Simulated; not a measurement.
Results of a calculation; reference values are marked as such.
Isoelectronic series with 46 electrons, all held in the configuration [Kr] 4d10, which need not be the ground one along the series. Code: a radial shooting solver on a logarithmic mesh with Libxc functionals. Model: scalar-relativistic Kohn-Sham, LDA (Slater exchange, Perdew-Wang correlation), spin-polarised, spherical densities, finite nucleus; Fermi nuclear charge, rms radius of each element as measured or else 0.836 A^(1/3) + 0.57 fm. Total energies (hartree) and orbital eigenvalues (eV):

| ion | E (hartree) | 4d | 4p | 4s | 3d |
|---|---|---|---|---|---|
| Pd | -5041.03629 | -4.3088 | -51.3611 | -85.4307 | -325.9468 |
| In3+ | -5874.32213 | -48.1318 | -107.8260 | -149.2511 | -462.8099 |
| Te6+ | -6780.42959 | -113.9179 | -187.2241 | -237.2093 | -634.5771 |
| Cs9+ | -7760.1393 | -197.9173 | -285.3687 | -345.0365 | -836.9889 |
| Ce12+ | -8814.5740 | -298.9472 | -401.0885 | -471.6268 | -1068.681 |
| Pm15+ | -9945.0800 | -416.4734 | -533.9341 | -616.6766 | -1329.034 |
| Gd18+ | -11153.1652 | -550.2164 | -683.7313 | -780.2077 | -1617.725 |
| Ho21+ | -12440.6249 | -700.0208 | -850.4409 | -962.4283 | -1934.579 |
| Yb24+ | -13809.3221 | -865.8024 | -1034.103 | -1163.658 | -2279.508 |
| Ta27+ | -15261.4614 | -1047.520 | -1234.808 | -1384.327 | -2652.476 |
| Os30+ | -16799.3799 | -1245.164 | -1452.686 | -1624.943 | -3053.489 |
| Au33+ | -18425.7856 | -1458.745 | -1687.897 | -1886.115 | -3482.574 |
| Pb36+ | -20143.5476 | -1688.289 | -1940.627 | -2168.532 | -3939.785 |
| At39+ | -21956.0590 | -1933.836 | -2211.084 | -2473.003 | -4425.186 |
| Ra42+ | -23866.5637 | -2195.439 | -2499.499 | -2800.385 | -4938.865 |
| Pa45+ | -25880.1836 | -2473.151 | -2806.118 | -3151.846 | -5480.897 |
| Pu48+ | -28000.0691 | -2767.047 | -3131.219 | -3528.373 | -6051.405 |
| Bk51+ | -30233.9369 | -3077.189 | -3475.081 | -3931.672 | -6650.463 |
| Fm54+ | -32585.5428 | -3403.667 | -3838.027 | -4362.991 | -7278.217 |

Timing: 19 timed runs behind this needed 0.25 to 5.5 s of wall time each (median 0.26 s), on one thread of Arm Neoverse N1. The hosts were shared with other jobs.
